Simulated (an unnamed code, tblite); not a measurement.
Forces on Ti₃C₃ at its PBE0-D4/def2-SVP geometry. Charge 0, multiplicity 1.

The xTB rows come from tblite. The restricted singlet is unstable towards broken spin symmetry at other levels; at PBE-D4/def2-TZVP this wasn't settled. No other spin state of charge 0 was run. The geometry of the singlet was relaxed on an unsound state (restricted singlet, unstable towards broken spin symmetry at other levels and untested here). Another isomer (quintet) lies 2.81 eV lower at PBE0-D4/def2-TZVP; other spin states weren't run for this one.

GFN1-xTB (tblite), largest force 5.41 eV/Å:

```xyz
6
positions Å, forces eV/Å
Ti    0.553   -1.608    0.316    2.302   -4.659   -1.515
Ti   -0.458   -0.137    1.804   -1.835    1.532    4.274
Ti    0.501   -0.116   -1.630    1.879   -2.058   -3.880
C    -0.293    1.271   -0.724   -0.659   -0.630    3.228
C     0.552    0.576    0.317   -2.065    2.422   -1.402
C    -0.855    0.013   -0.083    0.378    3.394   -0.706
```

GFN2-xTB (tblite), largest force 8.76 eV/Å:

```
Ti 3.512 -7.945 -1.131
Ti -2.741 2.511 6.058
Ti 2.251 -1.622 -5.868
C -1.098 0.550 3.155
C -0.914 3.277 -1.097
C -1.009 3.228 -1.117
```

PBE-D4/def2-TZVP (unnamed code), largest force 1.23 eV/Å:

```
Ti 0.049 -0.145 -0.014
Ti -0.219 -0.054 0.859
Ti 0.424 -0.548 -0.683
C -0.457 1.142 -0.062
C 0.538 -0.033 0.070
C -0.335 -0.363 -0.170
```

Wall time with 6 atoms in the input: PBE-D4/def2-TZVP single point in the unnamed code, 7.5 s on 4 threads, on Arm Neoverse V1. Time covers all that its run computed. The hosts were shared, so the times are rough. The unnamed code was a development build.
